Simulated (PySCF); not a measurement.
## C3H9Ga3S3: core ionisation energies

(MeGaS)3 ring, C₃H₉Ga₃S₃.
Z-matrix (Å and degrees, PBE0-D3(BJ)/def2-SVP geometry), rows numbered from 1:
```
Ga
C   1  1.9566
S   1  2.2068  2  116.14
Ga  3  2.2098  1  112.03  2   175.92
C   4  1.9571  3  116.29  1  -171.77
S   4  2.2092  3  127.92  1     8.66
Ga  6  2.2083  4  111.86  3    -5.29
C   7  1.9571  6  116.61  4   178.60
S   7  2.2069  6  127.61  4    -2.79
H   2  1.0995  1  110.63  3  -145.03
H   2  1.0990  1  110.77  3   -23.13
H   2  1.1014  1  109.09  3    96.17
H   5  1.1014  4  108.94  3    81.17
H   5  1.0995  4  110.76  3   -37.51
H   5  1.0990  4  110.83  3  -159.53
H   8  1.1001  7  110.23  6   -47.41
H   8  1.1010  7  109.54  6    71.21
H   8  1.0989  7  110.70  6  -168.76
```

Level of theory: delta-SCF UKS SCAN, pcX-2 on the ionised atom, pcseg-1 elsewhere, spin-free X2C in PySCF. Vertical ΔSCF values, vacuum level as zero.

Task: What binding energy does each computed site have?

Result: 
```
 atom(s)   bonded to    level  binding energy (eV)  2p1/2 (eV)  count
S3/S6/S9        2 Ga  S 2p3/2               167.89      169.12      3
C2/C5/C8  3 H and Ga     C 1s               289.89           –      3
S3/S6/S9        2 Ga     S 1s              2475.67           –      3
```

Task: Which effective nuclear charge Zeff reproduces each element's mean 1s value in the hydrogen-like formula E = 13.606 eV × Zeff²?

Result: C (Z = 6): mean 289.9 eV, Zeff = 4.62, Z − Zeff = 1.38; S (Z = 16): mean 2475.7 eV, Zeff = 13.49, Z − Zeff = 2.51. Means run over the listed sites, weighted by atom count.

Topologically equivalent atoms share the value of their first member; where this conformer doesn't relate them by symmetry, their own values could differ. The 2p values add to the ΔSCF energy of one spin-free hole a correction within the shell (spin–orbit coupling, ligand field). 2p1/2 minus 2p3/2 (ligand field included): S 1.23 eV. No level of gallium is listed. Isolated species at its PBE0-D3(BJ)/def2-SVP geometry (one conformer only).

Hardware: AMD EPYC 9R45, 2 threads (shared host). Cost: 26 s wall, 71 s CPU, 1.2 GiB resident at most.
